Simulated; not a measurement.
Reaction (redistribution): `[CH3][AlH][S]C` + `OBO[SiH2][SiH3]` → `[CH3][AlH][O][SiH2][SiH3]` + `CSBO`

Gas-phase electronic energies from the program, PBE0-D4/def2-TZVP geometries. CCSD(T)/CBS is the MP2 limit (def2-TZVPP, def2-QZVPP) plus CCSD(T) − MP2 in def2-TZVPP, frozen cores. DFT in def2-TZVPP. B3LYP here is the variant with VWN-RPA as its local correlation; programs differ in this. Each species was taken in one conformer, which may not be the lowest.

Problem. Is it downhill or uphill in electronic energy at CCSD(T)/CBS, and by how much? (An estimate is asked.)

Solution. Computed: Uphill: ΔE = +0.15 eV.

Problem. What do these levels give: PBE-D4, r2SCAN-D4, B3LYP-D4, ωB97X-V, ωB97M-V, B2PLYP, PBE, PBE0, HF/def2-TZVPP, MP2/def2-TZVPP, SCS-MP2/def2-TZVPP, SCS-MP2/def2-QZVPP? (Best estimate.)

Solution. The program gave: PBE-D4 0.14, r2SCAN-D4 0.13, B3LYP-D4 0.12, ωB97X-V 0.14, ωB97M-V 0.16, B2PLYP 0.12, PBE 0.15, PBE0 0.17, HF/def2-TZVPP 0.21, MP2/def2-TZVPP 0.11, SCS-MP2/def2-TZVPP 0.11, SCS-MP2/def2-QZVPP 0.11 eV.

Largest T1 diagnostic among the species: 0.013.

In def2-TZVPP, CCSD(T) changes the Hartree–Fock value by −0.07 eV (the triples alone add −0.00 eV) and MP2 changes it by −0.09 eV.

Wall times of runs on species here (9 to 14 atoms): PBE-D4/def2-TZVPP single point (4 runs), 2.3 to 4.3 s each; PBE0-D4/def2-TZVP vibrational analysis (3 runs), 1.7 to 4.1 min each. They ran on 2 to 4 threads of various Arm Neoverse and Intel Xeon processors (where recorded). Some hosts were shared, so the times are rough. The program was a development build.
